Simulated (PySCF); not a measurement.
CCl2F, charge +1, singlet, geometry from GFN2-xTB (a state made from the parent by changing its charge); HF/cc-pVDZ, IEF-PCM(water) (PySCF).

Here is a job for PySCF.
```python
from pyscf import gto, scf, solvent

mol = gto.M(
    atom='''
F    -0.044891    1.567187   -0.020760
C    -0.007837    0.273588   -0.003624
Cl    1.473505   -0.420795    0.043949
Cl   -1.446973   -0.505452   -0.031679
''',
    basis='cc-pvdz',
    charge=1,
    spin=0,
    verbose=4,
)

mf = scf.RHF(mol)
mf = mf.PCM()
mf.with_solvent.method = 'IEF-PCM'
mf.with_solvent.eps = 78.3553
mf.kernel()
```

Output, abridged:

```
PySCF version 2.14.0

[INPUT] verbose = 4
[INPUT] num. atoms = 4
[INPUT] num. electrons = 48
[INPUT] charge = 1
[INPUT] spin (= nelec alpha-beta = 2S) = 0
[INPUT] symmetry False subgroup None
[INPUT] Mole.unit = angstrom
[INPUT] Symbol           X                Y                Z      unit          X                Y                Z       unit  Magmom
[INPUT]  1 F     -0.044891000000   1.567187000000  -0.020760000000 AA   -0.084831695458   2.961554215979  -0.039230714346 Bohr   0.0
[INPUT]  2 C     -0.007837000000   0.273588000000  -0.003624000000 AA   -0.014809783638   0.517006390968  -0.006848367475 Bohr   0.0
[INPUT]  3 Cl     1.473505000000  -0.420795000000   0.043949000000 AA    2.784520893177  -0.795187304586   0.083051573449 Bohr   0.0
[INPUT]  4 Cl    -1.446973000000  -0.505452000000  -0.031679000000 AA   -2.734382679640  -0.955165849114  -0.059864633900 Bohr   0.0

nuclear repulsion = 205.072239987314
number of shells = 20
number of NR pGTOs = 134
number of NR cGTOs = 64
basis = cc-pvdz
ecp = {}

******** <class 'pyscf.solvent._attach_solvent.PCMRHF'> ********
method = PCMRHF
initial guess = minao
damping factor = 0
level_shift factor = 0
DIIS = <class 'pyscf.scf.diis.CDIIS'>
diis_start_cycle = 1
diis_space = 8
diis_damp = 0
SCF conv_tol = 1e-09
SCF conv_tol_grad = None
SCF max_cycles = 50
direct_scf = True
direct_scf_tol = 1e-13
******** <class 'pyscf.solvent.pcm.PCM'> (In testing) ********

WARN: PCM is an experimental feature. It is still in testing.
Features and APIs may be changed in the future.

lebedev_order = 29 (302 grids per sphere)
eps = 78.3553
frozen = False
Set gradient conv threshold to 3.16228e-05
Initial guess from minao.
PCM E_diel = -0.000176912076436778
Solvent Energy = -0.000176912076436778
init E= -1057.16785565648
  HOMO = -0.409958227923267  LUMO = 0.00977030257816036  gap/eV = 11.42140
PCM E_diel = -0.121251968641349
Solvent Energy = -0.121251968641349
cycle= 1 E= -1055.81172995148  delta_E= 1.36  |g|= 0.935  |ddm|= 1.95
  HOMO = -0.586409720781438  LUMO = -0.210717471274053  gap/eV = 10.22311
PCM E_diel = -0.0953068786928003
Solvent Energy = -0.0953068786928003
cycle= 2 E= -1055.9384531328  delta_E= -0.127  |g|= 0.704  |ddm|= 1.13
  HOMO = -0.562196960798721  LUMO = -0.055834649793983  gap/eV = 13.77882
PCM E_diel = -0.100612205694946
Solvent Energy = -0.100612205694946
cycle= 3 E= -1056.04608799478  delta_E= -0.108  |g|= 0.0594  |ddm|= 0.447
  HOMO = -0.548320807593305  LUMO = -0.0350782275322485  gap/eV = 13.96604
PCM E_diel = -0.100595409457834
Solvent Energy = -0.100595409457834
cycle= 4 E= -1056.04741659534  delta_E= -0.00133  |g|= 0.0211  |ddm|= 0.0825
  HOMO = -0.550341794939341  LUMO = -0.0355151834678997  gap/eV = 14.00915
PCM E_diel = -0.100587361812308
Solvent Energy = -0.100587361812308
cycle= 5 E= -1056.04764004706  delta_E= -0.000223  |g|= 0.00737  |ddm|= 0.0345
  HOMO = -0.551523305877975  LUMO = -0.0354562825782967  gap/eV = 14.04290
PCM E_diel = -0.10060618830209
Solvent Energy = -0.10060618830209
cycle= 6 E= -1056.0476681985  delta_E= -2.82e-05  |g|= 0.00264  |ddm|= 0.0104
  HOMO = -0.551309523319394  LUMO = -0.0354196323680585  gap/eV = 14.03808
PCM E_diel = -0.100613756254185
Solvent Energy = -0.100613756254185
cycle= 7 E= -1056.04767339764  delta_E= -5.2e-06  |g|= 0.000699  |ddm|= 0.00513
  HOMO = -0.551279530845412  LUMO = -0.0352849076264361  gap/eV = 14.04093
PCM E_diel = -0.100617672902392
Solvent Energy = -0.100617672902392
cycle= 8 E= -1056.04767393113  delta_E= -5.33e-07  |g|= 0.000157  |ddm|= 0.00178
  HOMO = -0.551259074458137  LUMO = -0.0352810908113224  gap/eV = 14.04048
PCM E_diel = -0.100618372739496
Solvent Energy = -0.100618372739496
cycle= 9 E= -1056.04767395626  delta_E= -2.51e-08  |g|= 4.55e-05  |ddm|= 0.000377
  HOMO = -0.551258247028588  LUMO = -0.0352830832270579  gap/eV = 14.04040
PCM E_diel = -0.100618391882691
Solvent Energy = -0.100618391882691
cycle= 10 E= -1056.04767395835  delta_E= -2.09e-09  |g|= 1.29e-05  |ddm|= 0.000114
  HOMO = -0.551258165372028  LUMO = -0.035282406997025  gap/eV = 14.04042
PCM E_diel = -0.100618450965661
Solvent Energy = -0.100618450965661
cycle= 11 E= -1056.04767395849  delta_E= -1.43e-10  |g|= 3.73e-06  |ddm|= 2.87e-05
  HOMO = -0.551258194090104  LUMO = -0.0352828782182275  gap/eV = 14.04040
PCM E_diel = -0.10061840942548
Solvent Energy = -0.10061840942548
Extra cycle  E= -1056.0476739585  delta_E= -6.82e-12  |g|= 2.11e-06  |ddm|= 5.26e-06
converged SCF energy = -1056.0476739585
```
